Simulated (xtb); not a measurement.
xtb input:

```bash
xtb mol.xyz --gfn 2 --ohess tight --chrg 0 --uhf 2
```
mol.xyz:
```
2

Cl     1.03113466     0.00086908    -0.02904338
Br    -1.04773987     0.03500175     0.01228240
```

Q: Which total energy does the run end on?

A: -8.55495 Eh (GFN2-xTB), for BrCl optimised as a triplet (`--uhf 2`). This is an excited state; the molecule's ground state is a closed-shell singlet.
